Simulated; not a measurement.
Single points on Co(tmeda)(acac)2 (C₁₆H₃₀CoN₂O₄).

```yaml
crystal:
  periodic: [false, false, false]
  atoms:
    - {symbol: Co, position_ang: [0.132872, 0.001492, 0.133182]}
    - {symbol: N, position_ang: [0.281488, -0.163347, 2.359475]}
    - {symbol: C, position_ang: [-0.173054, 1.094127, 2.964799]}
    - {symbol: C, position_ang: [-0.544984, -1.278899, 2.838450]}
    - {symbol: C, position_ang: [1.713929, -0.409046, 2.592868]}
    - {symbol: C, position_ang: [2.595757, 0.457571, 1.696699]}
    - {symbol: N, position_ang: [2.357894, 0.193203, 0.268360]}
    - {symbol: C, position_ang: [2.975087, -1.062368, -0.175308]}
    - {symbol: C, position_ang: [2.820025, 1.304736, -0.572963]}
    - {symbol: H, position_ang: [-0.089737, 1.061473, 4.078846]}
    - {symbol: H, position_ang: [-1.229725, 1.267017, 2.686461]}
    - {symbol: H, position_ang: [0.409205, 1.947719, 2.573955]}
    - {symbol: H, position_ang: [-0.468534, -1.402339, 3.946313]}
    - {symbol: H, position_ang: [-0.231059, -2.206268, 2.326138]}
    - {symbol: H, position_ang: [-1.598241, -1.083023, 2.561884]}
    - {symbol: H, position_ang: [1.905125, -1.480832, 2.385092]}
    - {symbol: H, position_ang: [1.988139, -0.236855, 3.663836]}
    - {symbol: H, position_ang: [3.669986, 0.300590, 1.967253]}
    - {symbol: H, position_ang: [2.376774, 1.529012, 1.876973]}
    - {symbol: H, position_ang: [4.089110, -1.016181, -0.098361]}
    - {symbol: H, position_ang: [2.693201, -1.250295, -1.228472]}
    - {symbol: H, position_ang: [2.597029, -1.913692, 0.418598]}
    - {symbol: H, position_ang: [3.926815, 1.441343, -0.503780]}
    - {symbol: H, position_ang: [2.540194, 1.094146, -1.622514]}
    - {symbol: H, position_ang: [2.298994, 2.229769, -0.266605]}
    - {symbol: O, position_ang: [-1.898332, -0.066255, 0.206209]}
    - {symbol: C, position_ang: [-2.658501, 0.850464, -0.252865]}
    - {symbol: C, position_ang: [-4.102943, 0.450287, -0.488477]}
    - {symbol: C, position_ang: [-2.252679, 2.178979, -0.541957]}
    - {symbol: C, position_ang: [-0.956402, 2.700615, -0.317258]}
    - {symbol: C, position_ang: [-0.684389, 4.159885, -0.629821]}
    - {symbol: O, position_ang: [0.036430, 2.041890, 0.151045]}
    - {symbol: H, position_ang: [-4.732659, 1.281935, -0.856229]}
    - {symbol: H, position_ang: [-4.130294, -0.380867, -1.223460]}
    - {symbol: H, position_ang: [-4.535969, 0.052506, 0.452343]}
    - {symbol: H, position_ang: [-3.013796, 2.867762, -0.934277]}
    - {symbol: H, position_ang: [-1.587605, 4.713976, -0.946939]}
    - {symbol: H, position_ang: [0.075697, 4.222173, -1.436860]}
    - {symbol: H, position_ang: [-0.244662, 4.655826, 0.259909]}
    - {symbol: O, position_ang: [0.174072, -2.039353, 0.059486]}
    - {symbol: C, position_ang: [-0.289192, -2.715103, -0.924315]}
    - {symbol: C, position_ang: [-0.580388, -4.175557, -0.635318]}
    - {symbol: C, position_ang: [-0.526588, -2.210567, -2.225033]}
    - {symbol: C, position_ang: [-0.257248, -0.882703, -2.646477]}
    - {symbol: C, position_ang: [-0.505169, -0.501199, -4.093898]}
    - {symbol: O, position_ang: [0.193937, 0.047971, -1.898673]}
    - {symbol: H, position_ang: [-0.896724, -4.742895, -1.530544]}
    - {symbol: H, position_ang: [0.319295, -4.655157, -0.197665]}
    - {symbol: H, position_ang: [-1.380624, -4.241118, 0.131639]}
    - {symbol: H, position_ang: [-0.913378, -2.912557, -2.976859]}
    - {symbol: H, position_ang: [-0.864721, -1.344379, -4.712905]}
    - {symbol: H, position_ang: [0.428011, -0.095256, -4.535865]}
    - {symbol: H, position_ang: [-1.251488, 0.319624, -4.126114]}
basis:
  gaussian: {orbitals: def2-TZVP, fitting: {mean_field: def2-universal-jkfit}, initial_orbitals: start.molden}
magnetization: {spin_polarized: true, initial_magnetization: 3}
hamiltonian: {xc: {name: B3LYP}, dispersion: d4}
scf: {omitted_lower_state_checks: [starts]}
output: {orbitals: {seedname: orbitals}}
```

The file start.molden holds the orbitals of an earlier run on this structure, at another level or in another basis.

```sh
$ dft run in.yaml --threads 2 --pin off --events-out ev --progress --plain --max-ram 32768MiB --backend cuda --devices 0, --max-vram 18GiB
```

Shortened log:

```
Functional definition: B3LYP
2466 factors; integrals over basis functions are off by at most 8.7e-1 eV
mean field evaluation 1: about -65892.3024 eV, gradient 1.1e1 eV
mean field evaluation 2: about -65892.6565 eV, gradient 2.8e-1 eV
mean field evaluation 4: about -65892.6456 eV, gradient 2.5e-3 eV
mean field evaluation 8: about -65892.6456 eV, gradient 2.6e-5 eV
mean field -65892.64555496 eV, -2421.5100605056 hartree, gradient 1.1e-5 eV, S^2 3.759344; 0 other end points of the search recorded, 0 dependent functions left out
reference -65892.64614384 eV, -2421.5100821463 hartree; 101, 98 occupied and 806, 809 virtual orbitals, 2466 factors
Total energy: -65895.66999393 eV, -2421.6212065874 hartree
Checks for a lower state left out: starts
```

It took 33 s on 2 threads of AMD EPYC 7R13 on a shared host and a share (18 GiB) of an NVIDIA H100 80GB HBM3, peak host memory 1.6 GiB.

First input, but with `hamiltonian: {xc: pbe0, dispersion: d4}` (abridged; 23 s):

```
Functional definition: PBE0
mean field -65851.91333126 eV, -2420.0131788937 hartree, gradient 1.1e-5 eV, S^2 3.759061
Total energy: -65853.62865582 eV, -2420.0762159086 hartree
Checks for a lower state left out: starts
```

First input, but with `hamiltonian: {xc: r2scan, dispersion: d4}` (abridged; 26 s):

```
Functional definition: r2SCAN
mean field -65875.55952440 eV, -2420.8821604636 hartree, gradient 6.1e-6 eV, S^2 3.765973
Total energy: -65876.19319587 eV, -2420.9054474606 hartree
Checks for a lower state left out: starts
```

First input, but with `gaussian: {orbitals: def2-SVP, fitting: {mean_field: def2-universal-jkfit}, initial_orbitals: start.molden}`, `hamiltonian: {xc: pbe, dispersion: d4}` (abridged; 18 s):

```
Functional definition: PBE
mean field -65813.56807422 eV, -2418.6040166888 hartree, gradient 1.5e-5 eV, S^2 3.770038
Total energy: -65815.52223009 eV, -2418.6758305927 hartree
Checks for a lower state left out: starts
```

First input, but with `gaussian: {orbitals: 6-31G}`, `hamiltonian: {xc: hf}` (abridged; 18 s):

```
Functional definition: HF
mean field evaluation 16: about -65651.0088 eV, gradient 9.5e-1 eV
mean field -65651.02046136 eV, -2412.6305020951 hartree, gradient 1.0e-5 eV, S^2 3.754268
Total energy: -65651.02046136 eV, -2412.6305020951 hartree
Checks for a lower state left out: starts
```

Geometry: PBE-D4/def2-SVP.

The 6-31G sets use Cartesian d functions. B3LYP takes the VWN-RPA correlation. Single mean-field runs in def2-SVP, def2-TZVP are fitted with def2-universal-jkfit.
